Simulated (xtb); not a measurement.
xtb input (GFN2-xTB) for Zn(OH)₂ as a triplet, an excited spin state (the ground state is a closed-shell singlet):

```bash
xtb mol.xyz --gfn 2 --ohess tight --chrg 0 --uhf 2
```
mol.xyz:
```
5

Zn    -0.04741431     0.18805120     0.00558079
O      1.25421101    -0.12138000    -1.06305379
H      1.76887975     0.51857213    -1.49558681
O     -1.21494439    -0.51914938     0.96625581
H     -1.80959468    -0.04490594     1.54654564
```

Output:

```
-----------------------------------------------------------
     |                   =====================                   |
     |                           x T B                           |
     |                   =====================                   |
     |                         S. Grimme                         |
     |          Mulliken Center for Theoretical Chemistry        |
     |                    University of Bonn                     |
      -----------------------------------------------------------

   xtb is free software: you can redistribute it and/or modify it under
   the terms of the GNU Lesser General Public License as published by
   the Free Software Foundation, either version 3 of the License, or
   (at your option) any later version.

   xtb is distributed in the hope that it will be useful,
   but WITHOUT ANY WARRANTY; without even the implied warranty of
   MERCHANTABILITY or FITNESS FOR A PARTICULAR PURPOSE.  See the
   GNU Lesser General Public License for more details.

   Cite this work as:
   * C. Bannwarth, E. Caldeweyher, S. Ehlert, A. Hansen, P. Pracht,
     J. Seibert, S. Spicher, S. Grimme, WIREs Comput. Mol. Sci., 2020, 11,
     e01493. DOI: 10.1002/wcms.1493

   for GFN2-xTB:
   * C. Bannwarth, S. Ehlert and S. Grimme., J. Chem. Theory Comput., 2019,
     15, 1652-1671. DOI: 10.1021/acs.jctc.8b01176
   for GFN1-xTB:
   * S. Grimme, C. Bannwarth, P. Shushkov, J. Chem. Theory Comput., 2017,
     13, 1989-2009. DOI: 10.1021/acs.jctc.7b00118
   for GFN0-xTB:
   * P. Pracht, E. Caldeweyher, S. Ehlert, S. Grimme, ChemRxiv, 2019, preprint.
     DOI: 10.26434/chemrxiv.8326202.v1
   for GFN-FF:
   * S. Spicher and S. Grimme, Angew. Chem. Int. Ed., 2020, 59, 15665-15673.
     DOI: 10.1002/anie.202004239

   for ALPB and GBSA implicit solvation:
   * S. Ehlert, M. Stahn, S. Spicher, S. Grimme, J. Chem. Theory Comput.,
     2021, 17, 4250-4261. DOI: 10.1021/acs.jctc.1c00471

   for ddCOSMO and CPCM-X implicit solvation:
   * M. Stahn, S. Ehlert, S. Grimme, J. Phys. Chem. A,
     2023, XX, XXXX-XXXX. DOI: 10.1021/acs.jpca.3c04382

   for DFT-D4:
   * E. Caldeweyher, C. Bannwarth and S. Grimme, J. Chem. Phys., 2017,
     147, 034112. DOI: 10.1063/1.4993215
   * E. Caldeweyher, S. Ehlert, A. Hansen, H. Neugebauer, S. Spicher,
     C. Bannwarth and S. Grimme, J. Chem. Phys., 2019, 150, 154122.
     DOI: 10.1063/1.5090222
   * E. Caldeweyher, J.-M. Mewes, S. Ehlert and S. Grimme, Phys. Chem. Chem. Phys.
     2020, 22, 8499-8512. DOI: 10.1039/D0CP00502A

   for sTDA-xTB:
   * S. Grimme and C. Bannwarth, J. Chem. Phys., 2016, 145, 054103.
     DOI: 10.1063/1.4959605

   in the mass-spec context:
   * V. Asgeirsson, C. Bauer and S. Grimme, Chem. Sci., 2017, 8, 4879.
[...]
           -------------------------------------------------
          |                Geometry Summary                 |
           -------------------------------------------------

      molecular mass/u    :       99.3924739
   center of mass at/Å    :       -0.0973340       0.6173088       0.0044550
  moments of inertia/u·Å² :        0.4246517E+02   0.8552297E+02   0.1279880E+03
rotational constants/cm⁻¹ :        0.3969755E+00   0.1971123E+00   0.1317126E+00

 * 2 selected distances

     #   Z          #   Z                                           value/Å
     2   8 O        3   1 H                                       0.9580008 (min)
     4   8 O        5   1 H                                       0.9581689 (max)

 * 1 distinct bonds (by element types)

   Z      Z             #   av. dist./Å        max./Å        min./Å
   1 H    8 O           2     0.9580849     0.9581689     0.9580008

           -------------------------------------------------
          |               Frequency Printout                |
           -------------------------------------------------
 projected vibrational frequencies (cm⁻¹)
eigval :       -0.00    -0.00    -0.00     0.00     0.00     0.00
eigval :     -118.82    95.57   222.94   287.45   291.23   336.82
eigval :      401.57  3626.00  3631.89
 reduced masses (amu)
   1: 17.61   2: 48.97   3: 44.94   4: 65.24   5: 17.83   6: 16.12   7:  1.86   8: 19.65
   9: 26.07  10: 24.27  11:  5.68  12:  3.16  13:  2.99  14:  1.90  15:  1.89
 IR intensities (km·mol⁻¹)
   1:  0.68   2:  0.23   3:  0.06   4:  0.84   5:  1.30   6:  0.20   7:349.36   8:  6.69
   9:  3.42  10: 86.13  11: 11.60  12:  0.06  13:239.10  14:145.60  15:  8.52
 Raman intensities (Ä⁴*amu⁻¹)
   1:  0.00   2:  0.00   3:  0.00   4:  0.00   5:  0.00   6:  0.00   7:  0.00   8:  0.00
   9:  0.00  10:  0.00  11:  0.00  12:  0.00  13:  0.00  14:  0.00  15:  0.00
 output can be read by thermo (or use thermo option).
 writing <g98.out> molden fake output.
 recommended (thermochemical) frequency scaling factor: 1.0
           -------------------------------------------------
          |             Thermodynamic Functions             |
           -------------------------------------------------

c2v symmetry found (for desy threshold:  0.10E+00) used in thermo

          ...................................................
          :                      SETUP                      :
          :.................................................:
          :  # frequencies                           8      :
          :  # imaginary freq.                       1      :
          :  linear?                             false      :
          :  only rotor calc.                    false      :
Note: The following floating-point exceptions are signalling: IEEE_UNDERFLOW_FLAG IEEE_DENORMAL
normal termination of xtb
          :  symmetry                              c2v      :
          :  rotational number                       2      :
          :  scaling factor                  1.0000000      :
          :  rotor cutoff                   50.0000000 cm⁻¹ :
          :  imag. cutoff                  -20.0000000 cm⁻¹ :
          :.................................................:

    mode    ω/cm⁻¹     T·S(HO)/kcal·mol⁻¹    T·S(FR)/kcal·mol⁻¹   T·S(vib)
   ------------------------------------------------------------------------
       1     95.57    -1.05627 ( 93.03%)    -0.86403 (  6.97%)    -1.04287
       2    222.94    -0.57695 ( 99.75%)    -0.61344 (  0.25%)    -0.57704
       3    287.45    -0.44392 ( 99.91%)    -0.53821 (  0.09%)    -0.44401
       4    291.23    -0.43732 ( 99.91%)    -0.53434 (  0.09%)    -0.43740
   ------------------------------------------------------------------------

   temp. (K)  partition function   enthalpy   heat capacity  entropy
                                   cal/mol     cal/K/mol   cal/K/mol   J/K/mol
 298.15  VIB   10.6                 1769.653     10.144     10.574
         ROT  0.260E+05              888.752      2.981     23.186
         INT  0.275E+06             2658.405     13.125     33.760
         TR   0.959E+27             1481.254      4.968     39.682
         TOT                        4139.6591    18.0931    73.4422   307.2823

       T/K    H(0)-H(T)+PV         H(T)/Eh          T*S/Eh         G(T)/Eh
   ------------------------------------------------------------------------
    298.15    0.659697E-02    0.268578E-01    0.348948E-01   -0.803699E-02
   ------------------------------------------------------------------------

         :::::::::::::::::::::::::::::::::::::::::::::::::::::
         ::                  THERMODYNAMIC                  ::
         :::::::::::::::::::::::::::::::::::::::::::::::::::::
         :: total free energy          -9.564748393992 Eh   ::
         ::.................................................::
         :: total energy               -9.556711405743 Eh   ::
         :: zero point energy           0.020260816156 Eh   ::
         :: G(RRHO) w/o ZPVE           -0.028297804405 Eh   ::
         :: G(RRHO) contrib.           -0.008036988249 Eh   ::
         :::::::::::::::::::::::::::::::::::::::::::::::::::::
imag cut-off (cm-1) :    5.00
 found            1  significant imaginary frequency
 writing imag mode distorted coords to xtbhess.xyz
 for further optimization.

optimized geometry written to: xtbopt.xyz

           -------------------------------------------------
          | TOTAL ENERGY               -9.556711405743 Eh   |
          | TOTAL ENTHALPY             -9.529853622861 Eh   |
          | TOTAL FREE ENERGY          -9.564748393992 Eh   |
          | GRADIENT NORM               0.000294413484 Eh/α |
          | HOMO-LUMO GAP               7.522036857576 eV   |
           -------------------------------------------------

------------------------------------------------------------------------
------------------------------------------------------------------------
 total:
 SCF:
 ANC optimizer:
 analytical hessian:
```
